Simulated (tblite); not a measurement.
Input of a run (GFN2-xTB geometry optimisation, gas phase (tblite 0.8.0)), started from a force field or distance geometry:
```
{"job": {"kind": "relax", "xc": "GFN2-xTB", "basis": "xTB"}, "charge": 0, "multiplicity": 1}
F      0.057300     0.794900     2.251800
C     -0.673300     0.521400     1.124800
C     -2.023100     0.721900     1.180000
C     -2.792400     0.451000     0.029300
C     -2.207900    -0.039000    -1.115300
C     -0.828700    -0.249800    -1.168900
C     -0.101000     0.041300    -0.031200
N      1.309000    -0.171300    -0.064400
N      2.153900     0.541300    -0.793700
C      3.401900     0.099100    -0.618800
N      3.364100    -0.935600     0.234800
C      2.049200    -1.095000     0.572700
F      1.553400    -2.040800     1.442400
H     -2.484300     1.101200     2.083500
H     -3.866900     0.597600     0.018700
H     -2.834400    -0.241700    -1.970400
H     -0.364900    -0.620900    -2.067800
H      4.279500     0.530800    -1.119000
```

Output (eV, eV/Å):
```
step      E/eV     max force
  0   -1030.94220    2.365
  1   -1031.27753    1.458
  2   -1031.37513    1.055
  3   -1031.41970    0.529
  4   -1031.43490    0.232
  5   -1031.43738    0.149
  6   -1031.44027    0.135
  7   -1031.44307    0.101
  8   -1031.44405    0.087
  9   -1031.44463    0.053
 10   -1031.44502    0.046
 11   -1031.44540    0.053
 12   -1031.44572    0.052
 13   -1031.44603    0.047
 14   -1031.44636    0.050
 15   -1031.44677    0.061
 16   -1031.44735    0.081
 17   -1031.44819    0.080
 18   -1031.44926    0.104
 19   -1031.45044    0.108
 20   -1031.45172    0.107
 21   -1031.45329    0.143
 22   -1031.45536    0.158
 23   -1031.45806    0.158
 24   -1031.46089    0.151
 25   -1031.46325    0.148
 26   -1031.46485    0.125
 27   -1031.46602    0.113
 28   -1031.46731    0.108
 29   -1031.46850    0.077
 30   -1031.46965    0.060
 31   -1031.47025    0.063
 32   -1031.47114    0.073
 33   -1031.47174    0.083
 34   -1031.47244    0.076
 35   -1031.47328    0.090
 36   -1031.47423    0.086
 37   -1031.47501    0.076
 38   -1031.47565    0.071
 39   -1031.47641    0.075
 40   -1031.47738    0.090
 41   -1031.47846    0.070
 42   -1031.47947    0.092
 43   -1031.48042    0.081
 44   -1031.48135    0.083
 45   -1031.48232    0.066
 46   -1031.48312    0.061
 47   -1031.48390    0.099
 48   -1031.48482    0.083
 49   -1031.48620    0.111
 50   -1031.48772    0.083
 51   -1031.48896    0.081
 52   -1031.48997    0.107
 53   -1031.49123    0.106
 54   -1031.49229    0.084
 55   -1031.49318    0.071
 56   -1031.49401    0.073
 57   -1031.49489    0.075
 58   -1031.49561    0.068
 59   -1031.49605    0.049
 60   -1031.49631    0.039
 61   -1031.49655    0.039
 62   -1031.49676    0.028
 63   -1031.49686    0.022
 64   -1031.49690    0.012
 65   -1031.49691    0.007
```

Q: Summarise the run.

A: The energy falls by 12.8 kcal/mol over 65 L-BFGS steps, the largest force on an atom goes from 2.36 to 0.007 eV/Å, and the atoms move by 0.329 Å rms after alignment. Among the bonds, N11–C12 and C12–F13 change most and about equally (-0.066 Å). Bonds longer at the end by more than 0.005 Å: 7 of 19; shorter: 9. Among the angles that change most is N9–C10–N11, from 108.2° to 114.3°. Among the dihedrals that turn most is C6–C7–N8–N9, from 68° to 38°. The energy never rose by more than 1e-5 eV on the way. The first step brought 60 % of the lowering.

Q: What are the final bond lengths?

A: F1–C2 1.344 Å, C2–C3 1.383 Å, C3–C4 1.384 Å, C4–C5 1.386 Å, C5–C6 1.382 Å, C6–C7 1.390 Å, C7–N8 1.404 Å, N8–N9 1.347 Å, N9–C10 1.306 Å, C10–N11 1.352 Å, N11–C12 1.301 Å, C12–F13 1.311 Å, C2–C7 1.392 Å, N8–C12 1.356 Å, C3–H14 1.078 Å, C4–H15 1.079 Å, C5–H16 1.079 Å, C6–H17 1.078 Å, C10–H18 1.069 Å. Numbering counts from 1 in the input's order; the species is `Fc1ccccc1-n1ncnc1F`.

Its GFN2-xTB frequencies are all real (lowest 44 cm⁻¹). One conformer, not necessarily the lowest.

The numbers are calculated, not measured.

Wall times with 18 atoms in the input: GFN2-xTB geometry optimisation, 0.55 s; GFN2-xTB harmonic vibrations run, 0.8 s. They ran on one thread of Arm Neoverse V1. The times give a sense of scale, and aren't a controlled comparison. The hosts were shared, so the times are rough.
